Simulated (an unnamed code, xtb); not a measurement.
## C5H4O2S2: which of two isomers lies lower

Structure I: `O=C1CC(=C=S)SCO1`, a singlet. Structure II: `O=c1occc(S)c1S`, a singlet. Both are isolated molecules in the gas phase, relaxed with PBE0-D3(BJ)/def2-SVP; the shapes shown needn't be the lowest conformers.

I (Å):

```
atom    x (Å)    y (Å)    z (Å)
   C   0.2371   1.3666   0.8446
   C  -0.2480   2.0538  -0.4194
   C  -0.0800   1.2622  -1.6991
   C   0.0963   1.8478  -2.8670
   C  -0.9352  -0.5330   0.0280
   O   0.8902   1.9094   1.6828
   O  -0.1630   0.0875   1.0243
   S   0.3316   2.5413  -4.2430
   S  -0.1205  -0.5103  -1.5848
   H   0.2737   3.0169  -0.4773
   H  -1.3213   2.2770  -0.2667
   H  -1.9357  -0.0750  -0.0430
   H  -1.0458  -1.5871   0.3126
```

II (Å):

```xyz
13

C     0.1075    3.6023   -2.0567
C     0.7822    2.6552    0.0227
C    -0.3622    1.9609    0.1809
C    -1.3787    2.0724   -0.8265
C    -1.1609    2.8962   -1.9051
O     0.4129    4.3040   -2.9864
O     1.0156    3.4313   -1.0404
S    -2.8416    1.1472   -0.5750
S    -2.3555    3.1778   -3.1553
H     1.6171    2.6502    0.7248
H    -0.5023    1.3249    1.0549
H    -3.3121    1.2731   -1.8378
H    -1.4643    3.8305   -3.9408
```

Task: Which of the two would you expect CCSD(T)/def2-SVP + ΔMP2/def2-TZVPP electronic energies to favour?

Result: Structure II; the calculation gives E(II) − E(I) = −1.018 eV.

The same difference at several levels:

```json
{"level": "PBE0-D3(BJ)/def2-SVP", "geometry": "PBE0-D3(BJ)/def2-SVP", "E(II) − E(I) (eV)": "−1.270", "departure from the last row (eV)": "−0.252", "job, with rough time for the two": "optimisation, 1.9 min"}
{"level": "HF/def2-SVP", "geometry": "PBE0-D3(BJ)/def2-SVP", "E(II) − E(I) (eV)": "−1.065", "departure from the last row (eV)": "−0.047", "job, with rough time for the two": "part of the CCSD(T) run"}
{"level": "MP2/def2-SVP", "geometry": "PBE0-D3(BJ)/def2-SVP", "E(II) − E(I) (eV)": "−1.091", "departure from the last row (eV)": "−0.073", "job, with rough time for the two": "part of the CCSD(T) run"}
{"level": "CCSD(T)/def2-SVP", "geometry": "PBE0-D3(BJ)/def2-SVP", "E(II) − E(I) (eV)": "−1.029", "departure from the last row (eV)": "−0.011", "job, with rough time for the two": "single point"}
{"level": "CCSD(T)/def2-SVP + ΔMP2/def2-TZVPP", "geometry": "PBE0-D3(BJ)/def2-SVP", "E(II) − E(I) (eV)": "−1.018", "departure from the last row (eV)": "", "job, with rough time for the two": "single point, 1.7 min"}
```

As drawn, II has 1 C=C, 2 S–H in place of 1 C=S, 2 C–H.

The levels shown agree on the order. The largest departure from CCSD(T)/def2-SVP + ΔMP2/def2-TZVPP is that of PBE0-D3(BJ)/def2-SVP, 0.252 eV. Levels run at GFN2-xTB geometries aren't shown. The last row adds to CCSD(T) the change of the MP2 difference between the two basis sets, here +0.011 eV.

With thermal terms from frequencies at re-optimised GFN2-xTB minima (ideal gas, soft modes damped towards free rotors, one conformer each, 298.15 K, 1 atm): on the last row, ΔE + ΔZPE = −1.158, ΔH = −1.161, ΔG = −1.131 eV.

The correlated steps freeze 17 core orbitals. Run with the unnamed code, xtb 6.7.1; the last row on 4 threads of Arm Neoverse V2 on a shared host.

Wall-clock times with 13 atoms in the input: unnamed code (10 runs), 0.22 to 71 s each. They ran on 4 threads of Arm Neoverse V2. The machines were shared, so the times are rough. The unnamed code was a development build.
